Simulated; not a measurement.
The numbers below are computed, except where a source is named.
Correlation energies from several functionals, in hartree. Species: Ne3+ [He] 2s2 2p3; Tl2+ [Xe] 4f14 5d10 6s1; S4+ [Ne] 3s2; Sr [Kr] 5s2; Rn [Rn]. Code: a radial shooting solver on a logarithmic mesh with Libxc functionals. Model: non-relativistic Kohn-Sham, LDA (Slater exchange, Perdew-Wang correlation), spin-polarised, spherical densities, point nucleus. Every spin shell is full or empty, so the densities are truly spherical. Functionals are evaluated on that one density, not self-consistently.

functional      Ne3+     Tl2+       S4+       Sr       Rn
PW92        -0.50977  -8.3458   -1.0296  -3.4412  -8.9914
VWN5        -0.51271  -8.3800   -1.0346  -3.4563  -9.0269
PZ          -0.50084  -8.3522   -1.0277  -3.4396  -9.0017
Wigner      -0.28113  -4.2794  -0.63348  -1.9977  -4.6460
Chachiyo    -0.49307  -8.2556   -1.0126  -3.3925  -8.8946
PBE         -0.19873  -4.9144  -0.44760  -1.8474  -5.3221
LYP         -0.22683  -4.3366  -0.52085  -1.8359  -4.6689
PW91        -0.22488  -5.2723  -0.50083  -2.0045  -5.7050
TPSS        -0.20420  -4.9108  -0.45240  -1.8517  -5.3197
revTPSS     -0.21117  -4.9498  -0.46377  -1.8815  -5.3654
SCAN        -0.20114  -4.9407  -0.45521  -1.8574  -5.3474
B95         -0.23371  -6.1052  -0.55402  -2.2309  -6.6063
Tao-Mo      -0.17219  -4.8061  -0.40835  -1.7675  -5.2030

Run times: 5 timed runs behind this took 0.13 to 0.41 s of wall time each (median 0.27 s), on one thread (processor not recorded).
